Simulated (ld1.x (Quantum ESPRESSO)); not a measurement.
**Configuration tests for Lr (Z = 103) (PAW)**

* Element: lawrencium
* Generator: ld1.x (Quantum ESPRESSO) 7.5
* Type: PAW
* Functional: LDA (PZ)
* Relativity: scalar-relativistic
* Frozen core: [Xe] 4f14 5d10
* Valence charge: 25
* Reference configuration: 5f14 6s2 6p6 6d0 7s1 7p2
* Partial waves: 6s (bound): rcut 1.85, rcutus 2.05 bohr; 7s (bound): rcut 1.85, rcutus 2.05 bohr; 6p (bound): rcut 1.95, rcutus 2.05 bohr; 7p (bound): rcut 1.95, rcutus 2.05 bohr; 6d (bound, empty): rcut 2.45, rcutus 3.15 bohr; 6d channel at 1.6 Ry: rcut 2.45, rcutus 3.15 bohr; 5f (bound): rcut 1.30, rcutus 1.45 bohr; 5f channel at 2.6 Ry: rcut 1.30, rcutus 1.45 bohr
* Local potential: all-electron potential smoothed inside 1.90 bohr (lloc = -1)
* Core correction: Bessel-smoothed model core inside 0.75 bohr
* Augmentation charge: BESSEL, radius 1.25 bohr

Energies are relative to the spin-unpolarised reference configuration 5f14 6s2 6p6 6d0 7s1 7p2; without spin polarisation the order of configurations can differ from experiment. Spin-polarised rows fill each open shell by Hund’s rule, majority spin first.

Question: Give the all-electron excitation energy and the error of the potential for: 5f14 6s2 6p6 6d0 7s2 7p1; 5f14 6s2 6p6 6d0 7s2 7p0; 5f14 6s2 6p6 6d0 7s1 7p0; 5f14 6s2 6p6 6d0.5 7s1.5 7p1; 5f14 6s2 6p6 6d0 7s2 7p0.5; 5f13 6s2 6p6 6d1 7s2 7p0; 5f13 6s2 6p6 6d1 7s2 7p1; 5f14 6s2 6p6 6d0 7s1 7p2 (spin-polarised); 5f14 6s2 6p6 6d0 7s2 7p1 (spin-polarised).

Answer:

```tsv
valence configuration	charge	ΔE all-electron (eV)	error AE − PS (meV)
5f14 6s2 6p6 6d0 7s2 7p1	0	-5.042	+3.5
5f14 6s2 6p6 6d0 7s2 7p0	+1	-1.057	+2.1
5f14 6s2 6p6 6d0 7s1 7p0	+2	14.116	-8.4
5f14 6s2 6p6 6d0.5 7s1.5 7p1	0	-3.224	+0.5
5f14 6s2 6p6 6d0 7s2 7p0.5	+0.5	-3.563	+3.1
5f13 6s2 6p6 6d1 7s2 7p0	+1	12.523	+56
5f13 6s2 6p6 6d1 7s2 7p1	0	8.283	+70
5f14 6s2 6p6 6d0 7s1 7p2 (spin-polarised)	0	-0.871	+0.6
5f14 6s2 6p6 6d0 7s2 7p1 (spin-polarised)	0	-5.131	+3.6
```

Levels in the configuration 5f13 6s2 6p6 6d1 7s2 7p1:

| level | all-electron (eV) | pseudo (eV) |
| --- | --- | --- |
| 5f | -19.672 | -19.598 |
| 6s | -78.360 | -78.338 |
| 6p | -35.806 | -35.840 |
| 6d | -4.403 | -4.362 |
| 7s | -7.456 | -7.453 |
| 7p | -2.139 | -2.146 |

Cost: the run behind this took 3 s of wall time on one thread (processor not recorded).
